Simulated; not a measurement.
All-electron atom: Tm+ in [Xe] 4f13 5d1 (not the ground configuration).

All-electron calculation, Dirac Kohn-Sham, SOGGA, spin-unpolarised, spherical densities, finite nucleus; open shells fill j = l - 1/2 first; Fermi nuclear charge, rms radius 5.2256 fm. Program: a radial shooting solver on a logarithmic mesh with Libxc functionals.

Energy parts (Ry):
| part | energy |
|---|---|
| total | -27151.1253 |
| kinetic | 30054.9601 |
| electron-nucleus | -67280.8290 |
| Hartree | 10638.6283 |
| exchange-correlation | -563.8847 |

Orbitals (lengths in bohr, moments of r in powers of bohr; r(90%) holds 90 % of the orbital's charge):
\begin{tabular}{lrrrrr}
orbital & occ. & eigenvalue (Ry) & <r> & r(90%) & <r^2> \\ \hline
1s1/2 & 2 & -4349.986 & 0.02002 & 0.0363 & 0.0005489 \\
2s1/2 & 2 & -733.8261 & 0.08433 & 0.131 & 0.008462 \\
2p1/2 & 2 & -699.6371 & 0.07009 & 0.116 & 0.006091 \\
2p3/2 & 4 & -627.6386 & 0.07748 & 0.126 & 0.007307 \\
3s1/2 & 2 & -165.1798 & 0.2206 & 0.324 & 0.05576 \\
3p1/2 & 2 & -150.1032 & 0.2103 & 0.316 & 0.05151 \\
3p3/2 & 4 & -134.9022 & 0.2242 & 0.335 & 0.05831 \\
3d3/2 & 4 & -109.1179 & 0.1973 & 0.308 & 0.04579 \\
3d5/2 & 6 & -105.7947 & 0.2016 & 0.313 & 0.04767 \\
4s1/2 & 2 & -32.80994 & 0.4979 & 0.716 & 0.2802 \\
4p1/2 & 2 & -26.74416 & 0.5062 & 0.737 & 0.2921 \\
4p3/2 & 4 & -23.30817 & 0.5382 & 0.784 & 0.3299 \\
4d3/2 & 4 & -13.31582 & 0.5652 & 0.851 & 0.3713 \\
4d5/2 & 6 & -12.69066 & 0.5765 & 0.868 & 0.3863 \\
4f5/2 & 6 & -0.64002 & 0.7987 & 1.40 & 0.8885 \\
4f7/2 & 7 & -0.55218 & 0.8227 & 1.45 & 0.9587 \\
5s1/2 & 2 & -4.27712 & 1.233 & 1.79 & 1.717 \\
5p1/2 & 2 & -2.64579 & 1.397 & 2.07 & 2.228 \\
5p3/2 & 4 & -2.22836 & 1.515 & 2.25 & 2.623 \\
5d3/2 & 1 & -0.41115 & 2.926 & 4.86 & 10.63 \\
5d5/2 & 0 & -0.39276 & 3.048 & 5.07 & 11.53 \\
6s1/2 & 0 & -0.60747 & 3.690 & 5.44 & 15.43 \\
6p1/2 & 0 & -0.37774 & 4.770 & 7.06 & 25.83 \\
6p3/2 & 0 & -0.35002 & 5.090 & 7.49 & 29.31 \\
\end{tabular}

The highest occupied level is 5d3/2 at -5.594 eV. The configuration is held as typed, so some empty levels lie below it. Summed over all electrons, <r^2> = 48.29 bohr^2, which gives a Langevin (diamagnetic) susceptibility term of -38.2 x 10^-6 cm^3/mol. The electron density at the nucleus is 9.483e+05 e/bohr^3.

The calculation behind this took 0.19 s (wall time) on one thread (processor not recorded).
